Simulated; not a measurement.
Input (RI-MP2/def2-QZVPPD):
A basis named .json is the Basis Set Exchange file of that set.

Input:
```yaml
crystal:
  periodic: [false, false, false]
  atoms:
    - {symbol: I, position_ang: [-0.00000000, -0.00000000, -0.99424154]}
    - {symbol: Br, position_ang: [0.00000000, 0.00000000, 1.50556576]}
basis:
  gaussian:
    orbitals: def2-QZVPPD.json
    fitting: {mean_field: def2-universal-jkfit, correlation: def2-QZVPPD-RIFIT.json}
magnetization: {spin_polarized: false}
correlation: {method: mp2, electrons: outside_noble_gas}
```

Output:

```
Functional definition: HF
integrals: 0.17 GiB planned
484 factors; integrals over basis functions are off by at most 1.3e0 eV
606 factors; integrals over basis functions are off by at most 1.3e1 eV
mean field: 0.64 GiB planned
mean field evaluation 1: about -78072.7713 eV, gradient 1.2e1 eV
mean field evaluation 2: about -78073.0376 eV, gradient 7.5e0 eV
mean field evaluation 4: about -78073.1090 eV, gradient 4.6e-1 eV
mean field evaluation 8: about -78073.1098 eV, gradient 2.1e-6 eV
mean field -78073.10979074 eV, -2869.1338649552 hartree, gradient 2.1e-6 eV, S^2 0.000000; 0 other end points of the search recorded, 0 dependent functions left out
23 core orbitals not correlated
reference -78073.10979074 eV, -2869.1338649552 hartree; 7, 7 occupied and 159, 159 virtual orbitals, 606 factors
second order -9.12872693 eV of doubles, -0.00000000 eV of singles
Total energy: -78082.23851767 eV, -2869.4693394823 hartree
```
